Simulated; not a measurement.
Reactions of AlH5OSSi, SMILES `[AlH2][O][SiH2]S`.

Computed with an electronic-structure code on PBE0-D4/def2-TZVP structures; ΔE is electronic, products minus reactants. CCSD(T)/CBS is the MP2 limit (def2-TZVPP, def2-QZVPP) plus CCSD(T) − MP2 in def2-TZVPP, frozen cores. This one scheme is used for every species. Functionals use def2-TZVPP. def2 core potentials past Kr. For Sn outer-core shells are correlated without core-valence functions, which leaves a few kJ/mol of doubt a bond. One conformer a species, not always the lowest.

| reaction | PBE0-D4 (kJ/mol) | CCSD/CBS(def2) (kJ/mol) |
| --- | --- | --- |
| `[AlH2][O][SiH2]S` + `O[SiH](F)F` → `F[SiH](F)O[SiH2]S` + `[OH][AlH2]` | 10 | 9 |
| `[AlH2][O][SiH2]S` + `BNC` → `BN(C)[SiH2]S` + `[OH][AlH2]` | 83 | 88 |
| `[AlH2][O][SiH2]S` + `O[SiH2]OCS` → `O[SiH2][O][AlH2]` + `SCO[SiH2]S` | 6 | 4 |
| `[AlH2][O][SiH2]S` + `C=C[SiH2]S` → `C=C[SiH2][S][AlH2]` + `O[SiH2]S` | 26 | 40 |
| `[AlH2][O][SiH2]S` + `CCCC` → `CCC[SiH2]S` + `C[O][AlH2]` | 174 | 189 |
| `[AlH2][O][SiH2]S` + `C#N` → `N#[C][AlH2]` + `O[SiH2]S` | 86 | 93 |
| `[AlH2][O][SiH2]S` + `C[SiH](N)Cl` → `C[SiH](Cl)[NH][AlH2]` + `O[SiH2]S` | 54 | 59 |
| `[AlH2][O][SiH2]S` + `C=[CH][SnH2][CH3]` → `[CH3][SnH2][SiH2]S` + `C=C[O][AlH2]` | 114 | 146 |
| `[AlH2][O][SiH2]S` + HCl → `[AlH2][Cl]` + `O[SiH2]S` | -11 | -4 |
| `[AlH2][O][SiH2]S` + NH₃ → `N[SiH2]S` + `[OH][AlH2]` | 66 | 71 |

Problem. Give the CCSD(T)/CBS values in the same order. (Best estimate.)

Solution. Computed: 9, 84, 5, 36, 186, 92, 56, 144, -5, 70 kJ/mol.

Largest T1 diagnostic: 0.014, for `C#N`.

Wall-clock times of runs on species here (2 to 15 atoms): PBE0-D4/def2-TZVPP single point (26 runs), 0.2 to 5.5 s each on 2 to 4 threads, plus one NVIDIA H100 GPU for one of the runs; PBE0-D4/def2-TZVP vibrational analysis (18 runs), 1.5 s to 3.6 min each on 2 to 4 threads, plus one NVIDIA H100 GPU for one of the runs. They ran on various AMD EPYC, Arm Neoverse and Intel Xeon processors (where recorded). Some hosts and some GPUs were shared with other jobs. The program was a development build.
